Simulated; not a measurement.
The palladium ion Pd2+, configuration [Ar] 3d10 4s2 4p5 4d8 4f1 (not the ground configuration).

Calculated with a radial shooting solver on a logarithmic mesh with Libxc functionals: Dirac Kohn-Sham, PBE, spin-unpolarised, spherical densities, point nucleus; open shells are shared between the two j in proportion to 2j + 1.

Energy parts (hartree):
total: -5043.03760
kinetic: 5267.69381
electron-nucleus: -12166.48862
Hartree: 1998.58554
exchange-correlation: -142.82833

Orbitals (lengths in bohr, moments of r in powers of bohr):
| orbital | occ. | eigenvalue (hartree) | <r^2> | <1/r> |
|---|---|---|---|---|
| 1s1/2 | 2 | -889.0630 | 0.001371 | 48.24 |
| 2s1/2 | 2 | -130.9883 | 0.02250 | 11.09 |
| 2p1/2 | 2 | -121.6040 | 0.01685 | 11.07 |
| 2p3/2 | 4 | -115.7449 | 0.01818 | 10.43 |
| 3s1/2 | 2 | -24.77505 | 0.1644 | 3.864 |
| 3p1/2 | 2 | -21.07074 | 0.1602 | 3.768 |
| 3p3/2 | 4 | -20.04903 | 0.1694 | 3.613 |
| 3d3/2 | 4 | -13.49108 | 0.1508 | 3.445 |
| 3d5/2 | 6 | -13.28731 | 0.1536 | 3.405 |
| 4s1/2 | 2 | -4.47413 | 0.9896 | 1.479 |
| 4p1/2 | 1.66667 | -3.31411 | 1.143 | 1.364 |
| 4p3/2 | 3.33333 | -3.14359 | 1.208 | 1.316 |
| 4d3/2 | 3.2 | -1.36794 | 1.953 | 1.033 |
| 4d5/2 | 4.8 | -1.34626 | 1.993 | 1.021 |
| 4f5/2 | 0.428571 | -0.23253 | 32.62 | 0.2231 |
| 4f7/2 | 0.571429 | -0.23251 | 32.63 | 0.2230 |
| 5s1/2 | 0 | -0.93380 | 6.604 | 0.5358 |
| 5p1/2 | 0 | -0.68481 | 9.142 | 0.4529 |
| 5p3/2 | 0 | -0.66501 | 9.627 | 0.4400 |

The highest occupied level is 4f7/2 at -6.327 eV. The configuration is held as typed, so some empty levels lie below it. The density falls to 0.001 e/bohr^3 at r = 3.94 bohr.

Run time: the calculation behind this took 0.14 s on one thread (processor not recorded).
